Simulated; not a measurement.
The gradient vanishes at this geometry of SiF2(OH)2 (point group Cs).

```xyz
7

Si     0.1331     0.0000     0.3565
F      0.1058     0.0000     1.9440
F      1.6541     0.0000    -0.1563
O     -0.5999     1.3823    -0.1103
H     -0.3467     1.7669    -0.9618
O     -0.5999    -1.3823    -0.1103
H     -0.3467    -1.7669    -0.9618
```
Charge 0, spin multiplicity 1.

Is this stationary point a minimum or a saddle point for PBE/def2-TZVP, restricted as run? Give the evidence from the Hessian.

First-order saddle, 216i cm⁻¹. Vibrational wavenumbers (cm⁻¹): 216i, 157, 236, 284, 345, 364, 376, 733, 760, 806, 919, 983, 987, 3789, 3792. The lowest imaginary mode moves mainly H7, H5. Stepping along it and relaxing lowers the energy by 6.58 kJ/mol: the bonds are kept, in a shape that is tetrahedral (that point against this one: another conformation, H–O–Si–O torsions 41/165° against 90°), and the point group is then C1 (minimum).
